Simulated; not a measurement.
yttrium atom (Y), doublet (typed; the unrestricted solution is spin-contaminated) (core potentials on Y).

The input:
Input:
```yaml
crystal:
  periodic: [false, false, false]
  atoms:
    - {symbol: Y, position_ang: [0.00000000, 0.00000000, 0.00000000]}
basis:
  gaussian:
    orbitals: def2-SVPD
hamiltonian:
  xc: r2scan
magnetization: {spin_polarized: true, initial_magnetization: 1}
```

**Question.** What does this run give for the number of basis functions, total energy, <S^2>?

**Answer.** 
The number of basis functions is 34 and the total energy is -38.2197 Eh. The <S^2> is 1.149.
